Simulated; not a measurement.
Fl, 114 electrons, occupied as [Rn] 5f14 6d10 7s1 7p3 (a chosen configuration; the ground configuration is not known).

Method: scalar-relativistic Kohn-Sham, PBEsol, spin-polarised, spherical densities, finite nucleus; open shells are filled with parallel spins first (spin-orbit coupling, left out, can overturn this in heavy ions); Fermi nuclear charge, rms radius 6.1 fm (estimated from 0.836 A^(1/3) + 0.57 fm); computed with a radial shooting solver on a logarithmic mesh with Libxc functionals.

Energy parts (hartree):
| part | energy |
|---|---|
| total | -49219.5353 |
| kinetic | 66199.1857 |
| electron-nucleus | -132118.4903 |
| Hartree | 17395.4744 |
| exchange-correlation | -695.7052 |

Orbitals (lengths in bohr, moments of r in powers of bohr; r(max) is where P^2 peaks):
1s up: occ. 1; eigenvalue (hartree) -7414.789; <r^4> 5.540e-08; r(max) 0.005010
1s down: occ. 1; eigenvalue (hartree) -7414.787; <r^4> 5.540e-08; r(max) 0.005010
2s up: occ. 1; eigenvalue (hartree) -1523.295; <r^4> 6.651e-06; r(max) 0.03308
2s down: occ. 1; eigenvalue (hartree) -1523.294; <r^4> 6.651e-06; r(max) 0.03308
2p up: occ. 3; eigenvalue (hartree) -1129.337; <r^4> 8.420e-06; r(max) 0.03108
2p down: occ. 3; eigenvalue (hartree) -1129.336; <r^4> 8.420e-06; r(max) 0.03108
3s up: occ. 1; eigenvalue (hartree) -410.1786; <r^4> 0.0002382; r(max) 0.09618
3s down: occ. 1; eigenvalue (hartree) -410.1777; <r^4> 0.0002382; r(max) 0.09618
3p up: occ. 3; eigenvalue (hartree) -305.3692; <r^4> 0.0003653; r(max) 0.1054
3p down: occ. 3; eigenvalue (hartree) -305.3684; <r^4> 0.0003653; r(max) 0.1054
3d up: occ. 5; eigenvalue (hartree) -244.0879; <r^4> 0.0002972; r(max) 0.08758
3d down: occ. 5; eigenvalue (hartree) -244.0872; <r^4> 0.0002972; r(max) 0.08758
4s up: occ. 1; eigenvalue (hartree) -118.3112; <r^4> 0.004432; r(max) 0.2134
4s down: occ. 1; eigenvalue (hartree) -118.3100; <r^4> 0.004432; r(max) 0.2134
4p up: occ. 3; eigenvalue (hartree) -84.42996; <r^4> 0.007397; r(max) 0.2407
4p down: occ. 3; eigenvalue (hartree) -84.42868; <r^4> 0.007397; r(max) 0.2407
4d up: occ. 5; eigenvalue (hartree) -61.14188; <r^4> 0.009018; r(max) 0.2436
4d down: occ. 5; eigenvalue (hartree) -61.14055; <r^4> 0.009018; r(max) 0.2436
4f up: occ. 7; eigenvalue (hartree) -39.84617; <r^4> 0.008096; r(max) 0.2049
4f down: occ. 7; eigenvalue (hartree) -39.84491; <r^4> 0.008096; r(max) 0.2049
5s up: occ. 1; eigenvalue (hartree) -31.34235; <r^4> 0.06308; r(max) 0.4242
5s down: occ. 1; eigenvalue (hartree) -31.34041; <r^4> 0.06308; r(max) 0.4242
5p up: occ. 3; eigenvalue (hartree) -20.00234; <r^4> 0.1177; r(max) 0.4888
5p down: occ. 3; eigenvalue (hartree) -20.00025; <r^4> 0.1177; r(max) 0.4888
5d up: occ. 5; eigenvalue (hartree) -11.46081; <r^4> 0.1995; r(max) 0.5370
5d down: occ. 5; eigenvalue (hartree) -11.45807; <r^4> 0.1995; r(max) 0.5370
5f up: occ. 7; eigenvalue (hartree) -3.68977; <r^4> 0.4503; r(max) 0.5883
5f down: occ. 7; eigenvalue (hartree) -3.68625; <r^4> 0.4493; r(max) 0.5883
6s up: occ. 1; eigenvalue (hartree) -6.04611; <r^4> 1.047; r(max) 0.8344
6s down: occ. 1; eigenvalue (hartree) -6.04138; <r^4> 1.046; r(max) 0.8345
6p up: occ. 3; eigenvalue (hartree) -2.92491; <r^4> 2.688; r(max) 1.015
6p down: occ. 3; eigenvalue (hartree) -2.91804; <r^4> 2.649; r(max) 1.015
6d up: occ. 5; eigenvalue (hartree) -0.70625; <r^4> 12.41; r(max) 1.295
6d down: occ. 5; eigenvalue (hartree) -0.67781; <r^4> 11.26; r(max) 1.287
7s up: occ. 1; eigenvalue (hartree) -0.64449; <r^4> 40.49; r(max) 1.883
7s down: occ. 0; eigenvalue (hartree) -0.57811; <r^4> 38.28; r(max) 1.855
7p up: occ. 3; eigenvalue (hartree) -0.17250; <r^4> 257.9; r(max) 2.744

The highest occupied level is 7p up at -4.694 eV. The configuration is held as typed, so some empty levels lie below it. Summed over all electrons, <r^2> = 95.23 bohr^2, which gives a Langevin (diamagnetic) susceptibility term of -75.4 x 10^-6 cm^3/mol. The electron density at the nucleus is 4.88e+07 e/bohr^3 (large components only). The density falls to 0.001 e/bohr^3 at r = 4.94 bohr.

Timing: the calculation behind this took 0.39 s (wall time) on one thread (processor not recorded).
